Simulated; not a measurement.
Geometry (Å), basis cc-pVTZ:
```xyz
3

Ga     0.30375     0.11982     0.09044
F     -0.68067     0.93280    -1.13589
F     -0.36558    -1.34552     0.82438
```

Output of a run of the program:

```
WARN dft: RAYON_NUM_THREADS=1 ignored (pool sized by the plan → 1); use --threads N
Functional definition: HF
integrals: 0.04 GiB planned
420 factors; integrals over basis functions are off by at most 9.0e-1 eV
328 factors; integrals over basis functions are off by at most 1.3e2 eV
mean field: 0.25 GiB planned
mean field evaluation 1: about -57747.3493 eV, gradient 3.0e1 eV
mean field evaluation 2: about -57749.2458 eV, gradient 2.4e1 eV
mean field evaluation 4: about -57750.7980 eV, gradient 8.6e-1 eV
mean field evaluation 8: about -57750.8147 eV, gradient 1.9e-6 eV
mean field -57750.81474257 eV, -2122.3032968812 hartree, gradient 1.9e-6 eV, S^2 0.754504; 0 other end points of the search recorded, 0 dependent functions left out
16 core orbitals not correlated, not the lowest: weight in the atoms' cores, before any rotation towards them, 0.945 or more for the frozen orbitals, at most 0.050 for the correlated occupied ones
reference -57750.81474257 eV, -2122.3032968812 hartree; 9, 8 occupied and 78, 79 virtual orbitals, 328 factors
second order -15.45923101 eV of doubles, -0.00000000 eV of singles
Total energy: -57766.27397358 eV, -2122.8714131422 hartree
```

Q: Write an input that produces this run.

A: This is not unique; one that fits is 
```yaml
crystal:
  periodic: [false, false, false]
  atoms:
    - {symbol: Ga, position_ang: [0.30374815, 0.11982264, 0.09043944]}
    - {symbol: F, position_ang: [-0.68066706, 0.93279515, -1.13588949]}
    - {symbol: F, position_ang: [-0.36557658, -1.34551759, 0.82437587]}
basis:
  gaussian:
    orbitals: cc-pVTZ
    fitting: {mean_field: def2-universal-jkfit, correlation: cc-pVTZ-RIFIT.json}
magnetization: {spin_polarized: true, initial_magnetization: 1}
correlation: {method: mp2, electrons: outside_noble_gas}
``` A basis named .json is the Basis Set Exchange file of that set.

Keys are those of the program.
